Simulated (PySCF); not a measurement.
A PySCF script (with the pyscf-properties extension) for the NMR shieldings of `c1(COC)cccc([Se-])c1`, [C8H9OSe]-, on a GFN2-xTB geometry:

```python
import basis_set_exchange as bse
import numpy as np
from pyscf import gto, dft
from pyscf.prop import nmr

atoms = """
C     2.481086   -0.193679   -0.805479
O     2.306650   -0.646584    0.512148
C     1.341747    0.112453    1.231828
C    -0.040254    0.046315    0.631503
C    -0.757750   -1.144581    0.678502
C    -2.008176   -1.214483    0.087047
C    -2.546881   -0.115000   -0.549221
C    -1.838573    1.081795   -0.604153
Se   -2.554791    2.583300   -1.475972
C    -0.581769    1.146180   -0.009540
H     3.219875   -0.849156   -1.265503
H     2.849181    0.841205   -0.821053
H     1.545777   -0.237928   -1.373623
H     1.673921    1.161221    1.292258
H     1.349178   -0.319075    2.238160
H    -0.329589   -2.008048    1.170649
H    -2.567331   -2.142198    0.124282
H    -3.521292   -0.168298   -1.012997
H    -0.030812    2.075809   -0.056298
"""
names = dict.fromkeys(["C", "O", "Se", "H"], "pcSseg-1")
basis = {el: gto.basis.parse(bse.get_basis(n, elements=[el], fmt="nwchem")) for el, n in names.items()}
mol = gto.M(atom=atoms, basis=basis, charge=-1, verbose=0)
mf = dft.RKS(mol, xc="PBE0")
mf.grids.level = 2
mf.grids.alignment = dft.numint.BLKSIZE   # the property module wants whole blocks of grid points
mf.conv_tol = 1e-9
mf.kernel()

calc = nmr.RKS(mf)   # GIAO
C = mf.mo_coeff
Co = C[:, mf.mo_occ > 0]
resp = mf.gen_response(singlet=True, hermi=2)
def vind(x):   # induced exchange potential for any number of trial vectors
    d = np.einsum("pi,xij,qj->xpq", C, 2 * x.reshape(-1, C.shape[1], Co.shape[1]), Co, optimize=True)
    return np.einsum("xpq,pi,qj->xij", resp(d - d.transpose(0, 2, 1)), C, Co, optimize=True).ravel()
mo1, _ = nmr.rhf.solve_mo1(calc, with_cphf=vind)
sigma = calc.kernel(mo1)
for i, s in enumerate(sigma):   # ppm
    print("%2d %-2s %9.2f" % (i, mol.atom_pure_symbol(i), np.trace(s) / 3))
```

Q: Give the expected output.

A: 
```
 0 C     130.49
 1 O     297.21
 2 C     105.40
 3 C      52.50
 4 C      71.00
 5 C      59.01
 6 C      47.07
 7 C       3.69
 8 Se   1455.39
 9 C      43.65
10 H      28.65
11 H      29.11
12 H      28.23
13 H      28.11
14 H      27.14
15 H      25.66
16 H      25.35
17 H      23.84
18 H      23.88
```

These numbers come from an equivalent density-fitted implementation of the same equations, which agrees with the script to about 0.01 ppm for H and up to a few tenths of a ppm for heavy atoms, so last digits may differ.

Relativistic effects, spin–orbit coupling among them, are left out; they matter for Se and for the light atoms bonded to it.

Size and cost of the density-fitted run: 239 basis functions, 69 s wall time on 1 thread of an Arm Neoverse V2, shared host; peak memory 1.1 GiB.
